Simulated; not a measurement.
**Nudged elastic band run: C$_{2}$H$_{8}$NOSb**

The input (input.yaml):

```yaml
crystal:
  periodic: [false, false, false]
  atoms:
    - { symbol: C, position_ang: [-1.247296, -0.49169, 0.236749] }
    - { symbol: C, position_ang: [0.231562, -0.376951, -0.088832] }
    - { symbol: "N", position_ang: [0.697455, -1.61521, -0.652183] }
    - { symbol: O, position_ang: [0.467397, 0.61205, -1.066102] }
    - { symbol: Sb, position_ang: [0.72951, 2.531545, -0.605518] }
    - { symbol: H, position_ang: [-1.639598, 0.462765, 0.616882] }
    - { symbol: H, position_ang: [-1.792518, -0.765985, -0.678083] }
    - { symbol: H, position_ang: [-1.430434, -1.258824, 1.005899] }
    - { symbol: H, position_ang: [0.778609, -0.086133, 0.843025] }
    - { symbol: H, position_ang: [1.708419, -1.59877, -0.762361] }
    - { symbol: H, position_ang: [0.457451, -2.401163, -0.053597] }
    - { symbol: H, position_ang: [1.707443, 2.235248, 0.792534] }
    - { symbol: H, position_ang: [-0.647599, 2.718218, 0.426387] }
basis:
  gaussian: { orbitals: def2-SVP }
hamiltonian:
  xc: pbe0
neb:
  order_check: false
  images: 9
  f_tol: 0.03
  max_iterations: 56
  final_atoms:
    - { symbol: C, position_ang: [-1.33707724, -0.4898654, 0.29088811] }
    - { symbol: C, position_ang: [0.12086996, -0.10882454, 0.24720706] }
    - { symbol: "N", position_ang: [0.81598263, -1.36469891, -0.24897826] }
    - { symbol: O, position_ang: [0.31067863, 0.73200036, -0.89275431] }
    - { symbol: Sb, position_ang: [0.82100242, 2.62469275, -0.54606071] }
    - { symbol: H, position_ang: [-1.94282964, 0.39207756, 0.5463783] }
    - { symbol: H, position_ang: [-1.72178308, -0.87444519, -0.69035425] }
    - { symbol: H, position_ang: [-1.54299188, -1.2467526, 1.06744923] }
    - { symbol: H, position_ang: [0.43931897, -1.73897606, -1.15904983] }
    - { symbol: H, position_ang: [1.8021169, -1.15061702, -0.40289301] }
    - { symbol: H, position_ang: [0.7558541, -2.10069598, 0.45653559] }
    - { symbol: H, position_ang: [1.92083542, 2.31275632, 0.7480438] }
    - { symbol: H, position_ang: [-0.42157619, 2.97844871, 0.59838829] }
  initial_path:
    images:
      - { positions_ang: [[-1.247296, -0.49169, 0.236749], [0.231562, -0.376951, -0.088832], [0.697455, -1.61521, -0.652183], [0.467397, 0.61205, -1.066102], [0.72951, 2.531545, -0.605518], [-1.639598, 0.462765, 0.616882], [-1.792518, -0.765985, -0.678083], [-1.430434, -1.258824, 1.005899], [0.778609, -0.086133, 0.843025], [1.708419, -1.59877, -0.762361], [0.457451, -2.401163, -0.053597], [1.707443, 2.235248, 0.792534], [-0.647599, 2.718218, 0.426387]] }
      - { positions_ang: [[-1.25119087, -0.48533492, 0.22264231], [0.21814777, -0.33700027, -0.09521586], [0.71373973, -1.58004412, -0.61722683], [0.4487654, 0.63425713, -1.09520338], [0.70437311, 2.54951838, -0.59927844], [-1.67683362, 0.48145613, 0.57141934], [-1.78912651, -0.7853579, -0.68959759], [-1.42457481, -1.22442135, 1.00650328], [0.63849451, -0.32122137, 0.79981088], [1.7308849, -1.52720996, -0.73889432], [0.52405352, -2.33211122, 0.03762305], [1.78605738, 2.22625239, 0.69480501], [-0.60238951, 2.66631707, 0.51741256]] }
      - { positions_ang: [[-1.25508574, -0.47897984, 0.20853562], [0.20473353, -0.29704953, -0.10159971], [0.73002446, -1.54487823, -0.58227066], [0.4301338, 0.65646426, -1.12430477], [0.67923622, 2.56749175, -0.59303888], [-1.71406924, 0.50014726, 0.52595668], [-1.78573501, -0.80473081, -0.70111218], [-1.41871562, -1.1900187, 1.00710755], [0.49838003, -0.55630974, 0.75659675], [1.7533508, -1.45564991, -0.71542764], [0.59065603, -2.26305944, 0.12884309], [1.86467176, 2.21725679, 0.59707602], [-0.55718002, 2.61441614, 0.60843812]] }
      - { positions_ang: [[-1.25898061, -0.47262475, 0.19442893], [0.1913193, -0.2570988, -0.10798357], [0.74630919, -1.50971235, -0.54731449], [0.41150219, 0.67867139, -1.15340615], [0.65409933, 2.58546513, -0.58679931], [-1.75130486, 0.51883839, 0.48049401], [-1.78234352, -0.82410371, -0.71262677], [-1.41285642, -1.15561605, 1.00771183], [0.35826554, -0.79139811, 0.71338263], [1.7758167, -1.38408987, -0.69196095], [0.65725855, -2.19400766, 0.22006314], [1.94328615, 2.20826118, 0.49934703], [-0.51197053, 2.56251521, 0.69946368]] }
      - { positions_ang: [[-1.26287549, -0.46626967, 0.18032224], [0.17790507, -0.21714806, -0.11436742], [0.76259392, -1.47454647, -0.51235833], [0.39287059, 0.70087852, -1.18250753], [0.62896244, 2.60343851, -0.58055975], [-1.78854048, 0.53752952, 0.43503135], [-1.77895203, -0.84347662, -0.72414136], [-1.40699723, -1.1212134, 1.00831611], [0.21815105, -1.02648648, 0.67016851], [1.7982826, -1.31252983, -0.66849427], [0.72386107, -2.12495588, 0.31128318], [2.02190053, 2.19926557, 0.40161804], [-0.46676105, 2.51061428, 0.79048924]] }
      - { positions_ang: [[-1.26677036, -0.45991459, 0.16621555], [0.16449083, -0.17719733, -0.12075128], [0.77887865, -1.43938058, -0.47740216], [0.37423899, 0.72308565, -1.21160892], [0.60382555, 2.62141188, -0.57432019], [-1.8257761, 0.55622065, 0.38956869], [-1.77556053, -0.86284952, -0.73565595], [-1.40113804, -1.08681075, 1.00892038], [0.07803656, -1.26157485, 0.62695438], [1.8207485, -1.24096978, -0.64502759], [0.79046358, -2.0559041, 0.40250323], [2.10051491, 2.19026997, 0.30388905], [-0.42155156, 2.45871335, 0.8815148]] }
      - { positions_ang: [[-1.28083173, -0.46590475, 0.19115006], [0.15576666, -0.16352277, -0.04715961], [0.78629944, -1.42444425, -0.43171738], [0.36152692, 0.72486859, -1.147838], [0.64726093, 2.62206806, -0.56866829], [-1.8491868, 0.52339203, 0.42093061], [-1.76480504, -0.86516866, -0.72659561], [-1.42950881, -1.11879912, 1.02062615], [0.15029304, -1.35705509, 0.26975354], [1.81702218, -1.22289923, -0.59660067], [0.78354169, -2.06486247, 0.4133097], [2.06457901, 2.21476724, 0.39272], [-0.42155648, 2.56266042, 0.8248895]] }
      - { positions_ang: [[-1.29489311, -0.47189491, 0.21608458], [0.14704248, -0.14984821, 0.02643206], [0.79372024, -1.40950792, -0.3860326], [0.34881484, 0.72665153, -1.08406708], [0.6906963, 2.62272423, -0.5630164], [-1.87259751, 0.49056341, 0.45229253], [-1.75404955, -0.86748779, -0.71753527], [-1.45787957, -1.15078749, 1.03233192], [0.22254952, -1.45253534, -0.0874473], [1.81329586, -1.20482868, -0.54817376], [0.77661979, -2.07382085, 0.42411617], [2.02864312, 2.23926451, 0.48155095], [-0.42156141, 2.66660749, 0.76826419]] }
      - { positions_ang: [[-1.30895449, -0.47788507, 0.24101909], [0.13831831, -0.13617366, 0.10002372], [0.80114104, -1.39457158, -0.34034782], [0.33610277, 0.72843448, -1.02029616], [0.73413167, 2.6233804, -0.5573645], [-1.89600822, 0.4577348, 0.48365446], [-1.74329406, -0.86980692, -0.70847493], [-1.48625034, -1.18277586, 1.04403769], [0.294806, -1.54801558, -0.44464814], [1.80956954, -1.18675813, -0.49974684], [0.76969789, -2.08277922, 0.43492264], [1.99270722, 2.26376178, 0.5703819], [-0.42156633, 2.77055456, 0.71163889]] }
      - { positions_ang: [[-1.32301586, -0.48387524, 0.2659536], [0.12959413, -0.1224991, 0.17361539], [0.80856183, -1.37963525, -0.29466304], [0.3233907, 0.73021742, -0.95652523], [0.77756705, 2.62403658, -0.55171261], [-1.91941893, 0.42490618, 0.51501638], [-1.73253857, -0.87212605, -0.69941459], [-1.51462111, -1.21476423, 1.05574346], [0.36706249, -1.64349582, -0.80184899], [1.80584322, -1.16868757, -0.45131993], [0.762776, -2.0917376, 0.44572911], [1.95677132, 2.28825905, 0.65921285], [-0.42157126, 2.87450164, 0.65501359]] }
      - { positions_ang: [[-1.33707724, -0.4898654, 0.29088811], [0.12086996, -0.10882454, 0.24720706], [0.81598263, -1.36469891, -0.24897826], [0.31067863, 0.73200036, -0.89275431], [0.82100242, 2.62469275, -0.54606071], [-1.94282964, 0.39207756, 0.5463783], [-1.72178308, -0.87444519, -0.69035425], [-1.54299188, -1.2467526, 1.06744923], [0.43931897, -1.73897606, -1.15904983], [1.8021169, -1.15061702, -0.40289301], [0.7558541, -2.10069598, 0.45653559], [1.92083542, 2.31275632, 0.7480438], [-0.42157619, 2.97844871, 0.59838829]] }
```

Launched with:

```bash
$ dft run input.yaml --threads 2 --pin off --max-ram 3072MiB --backend cpu --events-out ev --progress --plain --runs-dir out
```

Output, in part (warnings, iteration lines):

```
NEB end point (image 0): max|allowed force component| = 1.117e-2 eV/Å (the criterion of neb.relax_end_points is 1.000e-2)
NEB end point (image 10): max|allowed force component| = 1.685e-2 eV/Å (the criterion of neb.relax_end_points is 1.000e-2)
NEB iter   1: max|band force component| = 1.263e2 eV/Å  barrier→ = 23.0732 eV  barrier← = 20.3740 eV  Δτ_max = 0.2000 Å  (329 SCF iters)
NEB iter   2: max|band force component| = 2.023e1 eV/Å  barrier→ = 8.1526 eV  barrier← = 5.4533 eV  Δτ_max = 0.2000 Å  (296 SCF iters)
NEB iter   3: max|band force component| = 1.288e1 eV/Å  barrier→ = 6.4197 eV  barrier← = 3.7204 eV  Δτ_max = 0.2000 Å  (297 SCF iters)
NEB iter   4: max|band force component| = 4.539e0 eV/Å  barrier→ = 5.9529 eV  barrier← = 3.2536 eV  Δτ_max = 0.2000 Å  (287 SCF iters)
NEB iter   5: max|band force component| = 3.074e0 eV/Å  barrier→ = 4.8542 eV  barrier← = 2.1550 eV  Δτ_max = 0.2000 Å  (292 SCF iters)
NEB iter   6: max|band force component| = 2.310e0 eV/Å  barrier→ = 4.1420 eV  barrier← = 1.4427 eV  Δτ_max = 0.1989 Å  (293 SCF iters)
NEB iter   7: max|band force component| = 2.252e0 eV/Å  barrier→ = 4.0238 eV  barrier← = 1.3245 eV  Δτ_max = 0.0999 Å  (290 SCF iters)
NEB iter   8: max|band force component| = 2.089e0 eV/Å  barrier→ = 3.7825 eV  barrier← = 1.0833 eV  Δτ_max = 0.1011 Å  (278 SCF iters)
NEB iter   9: max|band force component| = 1.300e0 eV/Å  barrier→ = 3.4012 eV  barrier← = 0.7020 eV  Δτ_max = 0.2000 Å  (284 SCF iters)
NEB iter  10: max|band force component| = 9.673e0 eV/Å  barrier→ = 3.9501 eV  barrier← = 1.2508 eV  Δτ_max = 0.1001 Å  (285 SCF iters)
NEB iter  11: max|band force component| = 3.196e0 eV/Å  barrier→ = 3.6713 eV  barrier← = 0.9721 eV  Δτ_max = 0.2000 Å  (277 SCF iters)
NEB iter  12: max|band force component| = 1.380e0 eV/Å  barrier→ = 3.6806 eV  barrier← = 0.9814 eV  Δτ_max = 0.2000 Å  (282 SCF iters)
NEB iter  13: max|band force component| = 1.799e0 eV/Å  barrier→ = 3.4808 eV  barrier← = 0.7816 eV  Δτ_max = 0.1011 Å  (289 SCF iters)
NEB iter  14: max|band force component| = 1.379e0 eV/Å  barrier→ = 3.2605 eV  barrier← = 0.5613 eV  Δτ_max = 0.1003 Å  (288 SCF iters)
NEB iter  15: max|band force component| = 9.731e-1 eV/Å  barrier→ = 3.0478 eV  barrier← = 0.3486 eV  Δτ_max = 0.1002 Å  (280 SCF iters)
NEB iter  16: max|band force component| = 5.991e-1 eV/Å  barrier→ = 3.1319 eV  barrier← = 0.4327 eV  Δτ_max = 0.1002 Å  (285 SCF iters)
NEB iter  17: max|band force component| = 6.153e-1 eV/Å  barrier→ = 3.4198 eV  barrier← = 0.7206 eV  Δτ_max = 0.1003 Å  (279 SCF iters)
NEB iter  18: max|band force component| = 5.187e-1 eV/Å  barrier→ = 3.6087 eV  barrier← = 0.9094 eV  Δτ_max = 0.1039 Å  (279 SCF iters)
NEB iter  19: max|band force component| = 7.509e-1 eV/Å  barrier→ = 3.7293 eV  barrier← = 1.0300 eV  Δτ_max = 0.0507 Å  (282 SCF iters)
NEB iter  20: max|band force component| = 5.250e-1 eV/Å  barrier→ = 3.7514 eV  barrier← = 1.0522 eV  Δτ_max = 0.0504 Å  (287 SCF iters)
NEB iter  21: max|band force component| = 6.513e-1 eV/Å  barrier→ = 3.7532 eV  barrier← = 1.0540 eV  Δτ_max = 0.0250 Å  (281 SCF iters)
NEB iter  22: max|band force component| = 5.963e-1 eV/Å  barrier→ = 3.7326 eV  barrier← = 1.0334 eV  Δτ_max = 0.0503 Å  (278 SCF iters)
NEB iter  23: max|band force component| = 7.899e-1 eV/Å  barrier→ = 3.7113 eV  barrier← = 1.0121 eV  Δτ_max = 0.0999 Å  (273 SCF iters)
NEB iter  24: max|band force component| = 1.343e0 eV/Å  barrier→ = 3.6251 eV  barrier← = 0.9259 eV  Δτ_max = 0.1005 Å  (287 SCF iters)
NEB iter  25: max|band force component| = 1.951e0 eV/Å  barrier→ = 3.4353 eV  barrier← = 0.7361 eV  Δτ_max = 0.2000 Å  (283 SCF iters)
NEB iter  26: max|band force component| = 1.748e0 eV/Å  barrier→ = 2.9575 eV  barrier← = 0.2582 eV  Δτ_max = 0.2000 Å  (287 SCF iters)
NEB iter  27: max|band force component| = 2.067e0 eV/Å  barrier→ = 2.8929 eV  barrier← = 0.1937 eV  Δτ_max = 0.1015 Å  (288 SCF iters)
NEB iter  28: max|band force component| = 1.543e0 eV/Å  barrier→ = 2.8759 eV  barrier← = 0.1766 eV  Δτ_max = 0.2000 Å  (283 SCF iters)
NEB iter  29: max|band force component| = 9.373e-1 eV/Å  barrier→ = 2.9585 eV  barrier← = 0.2593 eV  Δτ_max = 0.2000 Å  (280 SCF iters)
NEB iter  30: max|band force component| = 1.468e0 eV/Å  barrier→ = 3.5526 eV  barrier← = 0.8534 eV  Δτ_max = 0.1015 Å  (286 SCF iters)
NEB iter  31: max|band force component| = 1.750e0 eV/Å  barrier→ = 3.8518 eV  barrier← = 1.1525 eV  Δτ_max = 0.0502 Å  (288 SCF iters)
NEB iter  32: max|band force component| = 1.352e0 eV/Å  barrier→ = 3.8924 eV  barrier← = 1.1931 eV  Δτ_max = 0.0502 Å  (287 SCF iters)
NEB iter  33: max|band force component| = 7.996e-1 eV/Å  barrier→ = 3.9220 eV  barrier← = 1.2228 eV  Δτ_max = 0.1050 Å  (293 SCF iters)
NEB iter  34: max|band force component| = 7.908e-1 eV/Å  barrier→ = 3.9696 eV  barrier← = 1.2703 eV  Δτ_max = 0.0505 Å  (289 SCF iters)
NEB iter  35: max|band force component| = 6.060e-1 eV/Å  barrier→ = 3.9628 eV  barrier← = 1.2635 eV  Δτ_max = 0.0502 Å  (285 SCF iters)
NEB iter  36: max|band force component| = 5.023e-1 eV/Å  barrier→ = 3.9058 eV  barrier← = 1.2065 eV  CI = image 2  Δτ_max = 0.0501 Å  (284 SCF iters)
NEB iter  37: max|band force component| = 4.534e-1 eV/Å  barrier→ = 3.8618 eV  barrier← = 1.1626 eV  CI = image 2  Δτ_max = 0.1004 Å  (291 SCF iters)
NEB iter  38: max|band force component| = 6.768e-1 eV/Å  barrier→ = 3.7834 eV  barrier← = 1.0841 eV  CI = image 2  Δτ_max = 0.1013 Å  (286 SCF iters)
NEB iter  39: max|band force component| = 5.113e-1 eV/Å  barrier→ = 3.7153 eV  barrier← = 1.0161 eV  CI = image 2  Δτ_max = 0.2000 Å  (289 SCF iters)
NEB iter  40: max|band force component| = 3.327e-1 eV/Å  barrier→ = 3.6151 eV  barrier← = 0.9159 eV  CI = image 2  Δτ_max = 0.2000 Å  (290 SCF iters)
NEB iter  41: max|band force component| = 5.083e-1 eV/Å  barrier→ = 3.5479 eV  barrier← = 0.8487 eV  CI = image 2  Δτ_max = 0.1004 Å  (288 SCF iters)
NEB iter  42: max|band force component| = 6.503e-1 eV/Å  barrier→ = 3.5270 eV  barrier← = 0.8278 eV  CI = image 2  Δτ_max = 0.1002 Å  (285 SCF iters)
NEB iter  43: max|band force component| = 8.745e-1 eV/Å  barrier→ = 3.5165 eV  barrier← = 0.8172 eV  CI = image 2  Δτ_max = 0.1001 Å  (287 SCF iters)
NEB iter  44: max|band force component| = 1.010e0 eV/Å  barrier→ = 3.5108 eV  barrier← = 0.8116 eV  CI = image 2  Δτ_max = 0.1999 Å  (287 SCF iters)
NEB iter  45: max|band force component| = 5.856e-1 eV/Å  barrier→ = 3.5064 eV  barrier← = 0.8072 eV  CI = image 2  Δτ_max = 0.1998 Å  (284 SCF iters)
NEB iter  46: max|band force component| = 7.675e-1 eV/Å  barrier→ = 3.5063 eV  barrier← = 0.8071 eV  CI = image 2  Δτ_max = 0.1002 Å  (285 SCF iters)
NEB iter  47: max|band force component| = 5.627e-1 eV/Å  barrier→ = 3.5045 eV  barrier← = 0.8053 eV  CI = image 2  Δτ_max = 0.1007 Å  (284 SCF iters)
NEB iter  48: max|band force component| = 3.131e-1 eV/Å  barrier→ = 3.5039 eV  barrier← = 0.8047 eV  CI = image 2  Δτ_max = 0.1004 Å  (274 SCF iters)
NEB iter  49: max|band force component| = 2.969e-1 eV/Å  barrier→ = 3.5031 eV  barrier← = 0.8039 eV  CI = image 2  Δτ_max = 0.1011 Å  (279 SCF iters)
NEB iter  50: max|band force component| = 2.925e-1 eV/Å  barrier→ = 3.5025 eV  barrier← = 0.8033 eV  CI = image 2  Δτ_max = 0.1005 Å  (279 SCF iters)
NEB iter  51: max|band force component| = 2.641e-1 eV/Å  barrier→ = 3.5023 eV  barrier← = 0.8031 eV  CI = image 2  Δτ_max = 0.1008 Å  (276 SCF iters)
NEB iter  52: max|band force component| = 2.008e-1 eV/Å  barrier→ = 3.5020 eV  barrier← = 0.8027 eV  CI = image 2  Δτ_max = 0.1008 Å  (282 SCF iters)
NEB iter  53: max|band force component| = 1.716e-1 eV/Å  barrier→ = 3.5014 eV  barrier← = 0.8022 eV  CI = image 2  Δτ_max = 0.1009 Å  (287 SCF iters)
NEB iter  54: max|band force component| = 3.995e-1 eV/Å  barrier→ = 3.5011 eV  barrier← = 0.8018 eV  CI = image 2  Δτ_max = 0.0501 Å  (289 SCF iters)
NEB iter  55: max|band force component| = 1.470e-1 eV/Å  barrier→ = 3.5002 eV  barrier← = 0.8010 eV  CI = image 2  Δτ_max = 0.1000 Å  (289 SCF iters)
NEB iter  56: max|band force component| = 1.516e-1 eV/Å  barrier→ = 3.4996 eV  barrier← = 0.8003 eV  CI = image 2  Δτ_max = 0.0504 Å  (285 SCF iters)
Error: NEB band did not converge after 56 iterations: max|band force component| = 1.52e-1 eV/Å (threshold 3.0e-2); raise `neb.max_iterations` in a new run, which can start from the last band evaluated (`neb.initial_path`, with `crystal.atoms` and `neb.final_atoms` set to its first and last images), …
```

The run ended unconverged. The band didn't meet its force threshold, so its energies are provisional: the largest band force was still 0.15 eV/Å, and over the last iterations the top stayed at 3.50 eV. Neighbouring images lie up to 2.6 Å apart, so the band is torn or far too coarse. Inner images lie below an end point, which means an intermediate or an end that isn't the lowest structure nearby. The orbitals stay closed-shell, which can raise the energy where a bond breaks towards radicals; this wasn't checked here.

Final band (atoms are numbered from 1 in the order of the input):

| image | path coordinate (Å) | energy (eV) | C2–H9 (Å) | N3–H9 (Å) |
| --- | --- | --- | --- | --- |
| 0 | 0.00 | 0.00 | 1.12 | 2.14 |
| 1 | 1.79 | 0.05 | 1.12 | 2.13 |
| 2 | 3.57 | 3.50 | 1.22 | 1.39 |
| 3 | 6.20 | 2.52 | 2.17 | 1.03 |
| 4 | 8.82 | 2.50 | 2.28 | 1.03 |
| 5 | 11.45 | 2.51 | 2.38 | 1.03 |
| 6 | 14.09 | 2.58 | 3.56 | 1.02 |
| 7 | 16.71 | 2.61 | 3.24 | 1.02 |
| 8 | 19.33 | 2.68 | 3.13 | 1.02 |
| 9 | 21.95 | 2.72 | 2.19 | 1.05 |
| 10 | 24.57 | 2.70 | 2.18 | 1.05 |

Run time: 19 min on 2 threads of Intel(R) Xeon(R) 6975P-C (Granite Rapids), on a shared host, peak memory 0.36 GiB.
